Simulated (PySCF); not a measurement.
PySCF job for C3H7NSi, SMILES [SiH3]C1=NCC1, PBE/def2-TZVP. The structure is a stationary point at PBE0-D3(BJ)/def2-SVP. This is a generated structure with no PubChem entry under its InChIKey; it may be hypothetical.

```python
import numpy as np
from pyscf import gto, scf, dft, lo
from pyscf.data import radii
from pyscf.prop.polarizability import rks as pol

mol = gto.M(
    atom='''
    Si   -0.00300968    1.83393106   -0.00000000
    C     0.01501240   -0.05398174    0.00000000
    N     1.06436134   -0.80960018   -0.00000000
    C     0.22863540   -2.02577455   -0.00000000
    C    -1.03697845   -1.13900613    0.00000000
    H    -0.73374588    2.32249732   -1.20960137
    H     1.39555299    2.34606340   -0.00000000
    H    -0.73374587    2.32249732    1.20960137
    H     0.38752604   -2.65109078    0.89360935
    H     0.38752604   -2.65109077   -0.89360935
    H    -1.67576165   -1.19206779    0.89590753
    H    -1.67576166   -1.19206778   -0.89590754
    ''',
    basis='def2-TZVP',
    charge=0,
    spin=0,
    symmetry=True,
    max_memory=1600,
    verbose=4,
)
mf = dft.RKS(mol, xc='pbe').density_fit(auxbasis='def2-universal-jkfit')
mf.grids.level = 3
mf.conv_tol = 1e-10
mf.max_cycle = 100
mf.kernel()
mf.analyze()

# [left out here: the lines that compute and print the populations, bond orders and multipoles]
```

It prints:

```
PySCF version 2.14.0

[INPUT] verbose = 4
[INPUT] num. atoms = 12
[INPUT] num. electrons = 46
[INPUT] charge = 0
[INPUT] spin (= nelec alpha-beta = 2S) = 0
[INPUT] symmetry True subgroup None
[INPUT] Mole.unit = angstrom
[INPUT] Symbol           X                Y                Z      unit          X                Y                Z       unit  Magmom
[INPUT]  1 Si    -0.003009680000   1.833931060000   0.000000000000 AA   -0.005687470923   3.465627434733   0.000000000000 Bohr   0.0
[INPUT]  2 C      0.015012400000  -0.053981740000   0.000000000000 AA    0.028369324472  -0.102010704327   0.000000000000 Bohr   0.0
[INPUT]  3 N      1.064361340000  -0.809600180000   0.000000000000 AA    2.011351430175  -1.529922610599   0.000000000000 Bohr   0.0
[INPUT]  4 C      0.228635400000  -2.025774550000   0.000000000000 AA    0.432058288380  -3.828159089614   0.000000000000 Bohr   0.0
[INPUT]  5 C     -1.036978450000  -1.139006130000   0.000000000000 AA   -1.959605267576  -2.152409639901   0.000000000000 Bohr   0.0
[INPUT]  6 H     -0.733745880000   2.322497320000  -1.209601370000 AA   -1.386578758228   4.388883859836  -2.285815309199 Bohr   0.0
[INPUT]  7 H      1.395552990000   2.346063400000   0.000000000000 AA    2.637212943418   4.433417296866   0.000000000000 Bohr   0.0
[INPUT]  8 H     -0.733745870000   2.322497320000   1.209601370000 AA   -1.386578739331   4.388883859836   2.285815309199 Bohr   0.0
[INPUT]  9 H      0.387526040000  -2.651090780000   0.893609350000 AA    0.732318081737  -5.009835505560   1.688676933851 Bohr   0.0
[INPUT] 10 H      0.387526040000  -2.651090770000  -0.893609350000 AA    0.732318081737  -5.009835486662  -1.688676933851 Bohr   0.0
[INPUT] 11 H     -1.675761650000  -1.192067790000   0.895907530000 AA   -3.166730568549  -2.252681645016   1.693019864636 Bohr   0.0
[INPUT] 12 H     -1.675761660000  -1.192067780000  -0.895907540000 AA   -3.166730587447  -2.252681626118  -1.693019883533 Bohr   0.0

nuclear repulsion = 209.588350921554
point group symmetry = Cs
symmetry origin: [-1.23243003e-09 -8.21619951e-10 -4.10810024e-10]
symmetry axis x: [1.00000000e+00 3.58475503e-10 2.15955129e-09]
symmetry axis y: [-3.58475503e-10  1.00000000e+00 -5.37463697e-11]
symmetry axis z: [-2.15955129e-09  5.37464715e-11  1.00000000e+00]
num. orbitals of irrep A' = 132
num. orbitals of irrep A" = 71
number of shells = 85
number of NR pGTOs = 303
number of NR cGTOs = 203
basis = def2-TZVP
ecp = {}


[settings echo left out]
init E= -462.68754613409
HOMO (A') = -0.298981532456498  LUMO (A") = -0.117179969839571  gap/eV = 4.94707
cycle= 1 E= -462.36036277311  delta_E= 0.327  |g|= 0.404  |ddm|= 2.61
HOMO (A') = -0.12455727670568  LUMO (A") = -0.00923915825857424  gap/eV = 3.13797
cycle= 2 E= -462.270584208469  delta_E= 0.0898  |g|= 0.715  |ddm|= 1.33
HOMO (A') = -0.221303547364581  LUMO (A") = -0.0651700866367095  gap/eV = 4.24861
cycle= 3 E= -462.393275542331  delta_E= -0.123  |g|= 0.217  |ddm|= 0.959
HOMO (A') = -0.216735773013671  LUMO (A") = -0.0675940892191917  gap/eV = 4.05835
cycle= 4 E= -462.402063775081  delta_E= -0.00879  |g|= 0.0929  |ddm|= 0.162
HOMO (A') = -0.217042990877975  LUMO (A") = -0.0652332955070261  gap/eV = 4.13095
cycle= 5 E= -462.404065201469  delta_E= -0.002  |g|= 0.0113  |ddm|= 0.0667
HOMO (A') = -0.217678500387461  LUMO (A") = -0.0662537453112444  gap/eV = 4.12048
cycle= 6 E= -462.404089512996  delta_E= -2.43e-05  |g|= 0.00552  |ddm|= 0.0108
HOMO (A') = -0.217346015816741  LUMO (A") = -0.0657838198869554  gap/eV = 4.12422
cycle= 7 E= -462.404096632512  delta_E= -7.12e-06  |g|= 0.000906  |ddm|= 0.0045
HOMO (A') = -0.217413727238718  LUMO (A") = -0.0658645256004409  gap/eV = 4.12386
cycle= 8 E= -462.404096841841  delta_E= -2.09e-07  |g|= 0.00025  |ddm|= 0.00106
HOMO (A') = -0.217395422193729  LUMO (A") = -0.0658483545556967  gap/eV = 4.12381
cycle= 9 E= -462.404096855719  delta_E= -1.39e-08  |g|= 9.9e-05  |ddm|= 0.000277
HOMO (A') = -0.217394378963537  LUMO (A") = -0.065848728065296  gap/eV = 4.12377
cycle= 10 E= -462.404096857941  delta_E= -2.22e-09  |g|= 2.55e-05  |ddm|= 7.76e-05
HOMO (A') = -0.217395305059245  LUMO (A") = -0.0658495721200998  gap/eV = 4.12377
cycle= 11 E= -462.404096858113  delta_E= -1.72e-10  |g|= 3.61e-06  |ddm|= 2.45e-05
HOMO (A') = -0.217395697295242  LUMO (A") = -0.0658496673417623  gap/eV = 4.12378
cycle= 12 E= -462.404096858117  delta_E= -3.18e-12  |g|= 1.17e-06  |ddm|= 5.02e-06
HOMO (A') = -0.217395309588031  LUMO (A") = -0.0658494408941106  gap/eV = 4.12377
Extra cycle  E= -462.404096858117  delta_E= -5.68e-13  |g|= 2.31e-06  |ddm|= 3.11e-06
converged SCF energy = -462.404096858117
**** SCF Summaries ****
Total Energy =                        -462.404096858117214
Nuclear Repulsion Energy =             209.588350921554024
One-electron Energy =                -1049.851203546870693
Two-electron Energy =                  377.858755767199455
Two-electron Coulomb Energy =          424.161571986817194
DFT Exchange-Correlation Energy =      -46.302816219617746
[...]
pop of  1 C 1s            1.99986
pop of  1 C 2s            1.06126
pop of  1 C 3s            0.00496
pop of  1 C 4s            0.00159
pop of  1 C 5s            0.00018
pop of  1 C 2px           0.95500
pop of  1 C 2py           1.09102
pop of  1 C 2pz           0.92769
pop of  1 C 3px           0.00732
pop of  1 C 3py           0.00237
pop of  1 C 3pz           0.00339
pop of  1 C 4px           0.00103
pop of  1 C 4py           0.00117
pop of  1 C 4pz           0.00031
pop of  1 C 3dxy          0.00119
pop of  1 C 3dyz          0.00065
pop of  1 C 3dz^2         0.00233
pop of  1 C 3dxz          0.00162
pop of  1 C 3dx2-y2       0.00403
pop of  1 C 4dxy          0.00054
pop of  1 C 4dyz          0.00016
pop of  1 C 4dz^2         0.00032
pop of  1 C 4dxz          0.00006
pop of  1 C 4dx2-y2       0.00061
pop of  1 C 4f-3          0.00085
pop of  1 C 4f-2          0.00004
pop of  1 C 4f-1          0.00103
pop of  1 C 4f+0          0.00042
pop of  1 C 4f+1          0.00033
pop of  1 C 4f+2          0.00012
pop of  1 C 4f+3          0.00011
pop of  2 N 1s            1.99989
pop of  2 N 2s            1.50116
pop of  2 N 3s            0.01149
pop of  2 N 4s            0.00053
pop of  2 N 5s            0.00004
pop of  2 N 2px           1.52811
pop of  2 N 2py           1.10766
pop of  2 N 2pz           1.06995
pop of  2 N 3px           0.00792
pop of  2 N 3py           0.00422
pop of  2 N 3pz           0.00261
pop of  2 N 4px           0.00079
pop of  2 N 4py           0.00032
pop of  2 N 4pz           0.00030
pop of  2 N 3dxy          0.00360
pop of  2 N 3dyz          0.00019
pop of  2 N 3dz^2         0.00366
pop of  2 N 3dxz          0.00311
pop of  2 N 3dx2-y2       0.00235
pop of  2 N 4dxy          0.00006
pop of  2 N 4dyz          0.00004
pop of  2 N 4dz^2         0.00042
pop of  2 N 4dxz          0.00004
pop of  2 N 4dx2-y2       0.00011
pop of  2 N 4f-3          0.00015
pop of  2 N 4f-2          0.00000
pop of  2 N 4f-1          0.00007
pop of  2 N 4f+0          0.00008
pop of  2 N 4f+1          0.00031
pop of  2 N 4f+2          0.00001
pop of  2 N 4f+3          0.00018
pop of  3 C 1s            1.99985
pop of  3 C 2s            1.02637
pop of  3 C 3s            0.00435
pop of  3 C 4s            0.00119
pop of  3 C 5s            0.00008
pop of  3 C 2px           0.94360
pop of  3 C 2py           0.96943
pop of  3 C 2pz           1.13879
pop of  3 C 3px           0.00392
pop of  3 C 3py           0.00508
pop of  3 C 3pz           0.00254
pop of  3 C 4px           0.00036
pop of  3 C 4py           0.00056
pop of  3 C 4pz           0.00042
pop of  3 C 3dxy          0.00168
pop of  3 C 3dyz          0.00187
pop of  3 C 3dz^2         0.00201
pop of  3 C 3dxz          0.00074
pop of  3 C 3dx2-y2       0.00228
pop of  3 C 4dxy          0.00023
pop of  3 C 4dyz          0.00028
pop of  3 C 4dz^2         0.00031
pop of  3 C 4dxz          0.00011
pop of  3 C 4dx2-y2       0.00015
pop of  3 C 4f-3          0.00026
pop of  3 C 4f-2          0.00002
pop of  3 C 4f-1          0.00129
pop of  3 C 4f+0          0.00002
pop of  3 C 4f+1          0.00006
pop of  3 C 4f+2          0.00031
pop of  3 C 4f+3          0.00018
pop of  4 C 1s            1.99985
pop of  4 C 2s            1.02914
pop of  4 C 3s            0.00278
pop of  4 C 4s            0.00063
pop of  4 C 5s            0.00002
pop of  4 C 2px           1.04582
pop of  4 C 2py           1.03037
pop of  4 C 2pz           1.12783
pop of  4 C 3px           0.00393
pop of  4 C 3py           0.00236
pop of  4 C 3pz           0.00190
pop of  4 C 4px           0.00081
pop of  4 C 4py           0.00055
pop of  4 C 4pz           0.00027
pop of  4 C 3dxy          0.00095
pop of  4 C 3dyz          0.00048
pop of  4 C 3dz^2         0.00187
pop of  4 C 3dxz          0.00079
pop of  4 C 3dx2-y2       0.00191
pop of  4 C 4dxy          0.00021
pop of  4 C 4dyz          0.00001
pop of  4 C 4dz^2         0.00027
pop of  4 C 4dxz          0.00035
pop of  4 C 4dx2-y2       0.00023
pop of  4 C 4f-3          0.00010
pop of  4 C 4f-2          0.00002
pop of  4 C 4f-1          0.00002
pop of  4 C 4f+0          0.00001
pop of  4 C 4f+1          0.00122
pop of  4 C 4f+2          0.00030
pop of  4 C 4f+3          0.00034
pop of  5 H 1s            1.06672
pop of  5 H 2s            0.00324
pop of  5 H 3s            0.00057
pop of  5 H 2px           0.00078
pop of  5 H 2py           0.00036
pop of  5 H 2pz           0.00217
pop of  6 H 1s            1.05255
pop of  6 H 2s            0.00416
pop of  6 H 3s            0.00041
pop of  6 H 2px           0.00297
pop of  6 H 2py           0.00035
pop of  6 H 2pz           0.00001
pop of  7 H 1s            1.06672
pop of  7 H 2s            0.00324
pop of  7 H 3s            0.00057
pop of  7 H 2px           0.00078
pop of  7 H 2py           0.00036
pop of  7 H 2pz           0.00217
pop of  8 H 1s            0.87049
pop of  8 H 2s            0.00472
pop of  8 H 3s            0.00261
pop of  8 H 2px           0.00018
pop of  8 H 2py           0.00028
pop of  8 H 2pz           0.00050
pop of  9 H 1s            0.87049
pop of  9 H 2s            0.00472
pop of  9 H 3s            0.00261
pop of  9 H 2px           0.00018
pop of  9 H 2py           0.00028
pop of  9 H 2pz           0.00050
pop of  10 H 1s           0.86748
pop of  10 H 2s           0.00401
pop of  10 H 3s           0.00254
pop of  10 H 2px          0.00031
pop of  10 H 2py          0.00016
pop of  10 H 2pz          0.00043
pop of  11 H 1s           0.86748
pop of  11 H 2s           0.00401
pop of  11 H 3s           0.00254
pop of  11 H 2px          0.00031
pop of  11 H 2py          0.00016
pop of  11 H 2pz          0.00043
 [note: PySCF takes these on meta-Lowdin orbitals]
 ** Mulliken atomic charges  **
charge of    0Si =      0.40016
charge of    1C =     -0.07154
charge of    2N =     -0.24938
charge of    3C =     -0.10834
charge of    4C =     -0.25536
charge of    5H =     -0.07385
charge of    6H =     -0.06044
charge of    7H =     -0.07385
charge of    8H =      0.12123
charge of    9H =      0.12123
charge of   10H =      0.12507
charge of   11H =      0.12507
Dipole moment(X, Y, Z, Debye): -2.03712, -0.68615, -0.00000
Mulliken charges [ 0.1373 -0.0271 -0.1795 -0.0961 -0.2214 -0.0215 -0.0053 -0.0215  0.103
  0.103   0.1146  0.1146] spin [0. 0. 0. 0. 0. 0. 0. 0. 0. 0. 0. 0.]
lowdin charges [ 0.2821 -0.3674  0.1248 -0.2686 -0.2345 -0.0265 -0.0193 -0.0265  0.1289
  0.1289  0.1391  0.1391] spin [0. 0. 0. 0. 0. 0. 0. 0. 0. 0. 0. 0.]
meta_lowdin charges [ 0.4002 -0.0715 -0.2494 -0.1083 -0.2554 -0.0738 -0.0604 -0.0738  0.1212
  0.1212  0.1251  0.1251] spin [0. 0. 0. 0. 0. 0. 0. 0. 0. 0. 0. 0.]
IAO charges [ 0.5374 -0.1014 -0.2836 -0.1523 -0.3154 -0.1034 -0.088  -0.1034  0.1508
  0.1508  0.1542  0.1542] spin [0. 0. 0. 0. 0. 0. 0. 0. 0. 0. 0. 0.]
bond order Si1-C2: Mayer 0.970, Wiberg (Lowdin) 1.126
bond order Si1-N3: Mayer 0.058, Wiberg (Lowdin) 0.197
bond order C2-N3: Mayer 1.841, Wiberg (Lowdin) 2.109
bond order C2-C4: Mayer 0.035, Wiberg (Lowdin) 0.482
bond order N3-C4: Mayer 1.055, Wiberg (Lowdin) 1.278
bond order Si1-C5: Mayer 0.007, Wiberg (Lowdin) 0.115
bond order C2-C5: Mayer 1.009, Wiberg (Lowdin) 1.196
bond order N3-C5: Mayer -0.015, Wiberg (Lowdin) 0.307
bond order C4-C5: Mayer 1.052, Wiberg (Lowdin) 1.175
bond order Si1-H6: Mayer 0.938, Wiberg (Lowdin) 0.946
bond order Si1-H7: Mayer 0.952, Wiberg (Lowdin) 0.949
bond order Si1-H8: Mayer 0.938, Wiberg (Lowdin) 0.946
bond order C4-H9: Mayer 0.931, Wiberg (Lowdin) 0.876
bond order C4-H10: Mayer 0.931, Wiberg (Lowdin) 0.876
bond order C5-H11: Mayer 0.926, Wiberg (Lowdin) 0.860
bond order C5-H12: Mayer 0.926, Wiberg (Lowdin) 0.860
dipole / D [-2.0371 -0.6861 -0.    ] traceless quadrupole (Buckingham) / D A [[-4.9387  2.454   0.    ]
 [ 2.454   3.8543 -0.    ]
 [ 0.     -0.      1.0844]]
ESP charges [-0.0809  0.6455 -0.6318  0.3518 -0.6164 -0.0133  0.0084 -0.0133  0.0182
  0.0182  0.1568  0.1568]
Isotropic polarizability 70.4975931536
Polarizability anisotropy 29.7332116116
```

The calculation finished and met its thresholds.
